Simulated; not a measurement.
`O[SiH](F)[NH][GeH3]` + H–F → `O[SiH](F)F` + `[NH2][GeH3]` at 500 K and 1 bar (ligand exchange at the Si–N bond).

Computed with an electronic-structure code on PBE0-D4/def2-TZVP structures; ΔE is electronic, products minus reactants. CCSD(T)/CBS is the MP2 limit (def2-TZVPP, def2-QZVPP) plus CCSD(T) − MP2 in def2-TZVPP, frozen cores. This one scheme is used for every species. For Ge outer-core shells are correlated without core-valence functions, which leaves a few kJ/mol of doubt a bond. Scalar relativity is left out up to krypton. Each species was taken in one conformer, which may not be the lowest.

| species | CCSD(T)/CBS energy (Eh) | H − E (kJ/mol) | S (J/(mol·K)) |
| --- | --- | --- | --- |
| `O[SiH](F)[NH][GeH3]` | -2598.63258 | 227.9 | 466.6 |
| H–F | -100.39570 | 39.4 | 188.7 |
| `O[SiH](F)F` | -565.23707 | 109.1 | 341.1 |
| `[NH2][GeH3]` | -2133.81884 | 158.0 | 315.9 |

H − E and S are ideal-gas, rigid-rotor, harmonic terms from PBE0-D4/def2-TZVP, for one conformer and one mirror image of each species. 1 Eh = 2625.50 kJ/mol, R = 8.31446 J/(mol·K).

Question: By hand: ΔE, ΔH, ΔS and ΔG.

Answer: ΔE = (-565.23707) + (-2133.81884) − (-2598.63258) − (-100.39570) = -0.02763 Eh = -72.5 kJ/mol. Δ(H − E) = 109.1 + 158.0 − 227.9 − 39.4 = -0.2, so ΔH = -72.7 kJ/mol. ΔS = 341.1 + 315.9 − 466.6 − 188.7 = 1.7 J/(mol·K). ΔG = -72.7 − 500 × (1.7)/1000 = -73.5 kJ/mol.

Question: By hand: the equilibrium constant, and the temperature at which ΔG would vanish if ΔH and ΔS stayed fixed.

Answer: log₁₀ K = −ΔG/(RT ln 10) = 7.7. ΔH and −TΔS have one sign here, so there is no such temperature. One of them is within its doubt of zero, so this could turn.

The number of gas molecules stays the same, so ΔS is small and ΔH decides. A doubt of 5 kJ/mol in ΔE shifts log₁₀ K by 0.5 here. Other conformers and mirror images would add mixing entropy, several J/(mol·K) or more a flexible species. Modes under 60 cm⁻¹, often nearly free rotors, make the harmonic entropy too high. These are equilibria of isolated gas molecules and say nothing of rates. Largest T1 diagnostic: 0.012 (customary marks: 0.02 for closed shells, 0.045 for open ones).

Wall-clock times of runs on species here (2 to 11 atoms): CCSD(T)/def2-QZVPP single point, 0.75 s on 2 threads; MP2/def2-QZVPP single point (3 runs), 7 to 9 s each on 2 threads, plus one NVIDIA H100 GPU for one of the runs; PBE0-D4/def2-TZVP relaxation (4 runs), 0.76 to 28 s each on 2 threads, plus one NVIDIA H100 GPU for one of the runs; PBE0-D4/def2-TZVP vibrational analysis (4 runs), 1.2 s to 2 min each on 2 threads, plus one NVIDIA H100 GPU for one of the runs. The processor was AMD EPYC 7R13 (where recorded). Some hosts and some GPUs were shared with other jobs. The program was a development build.
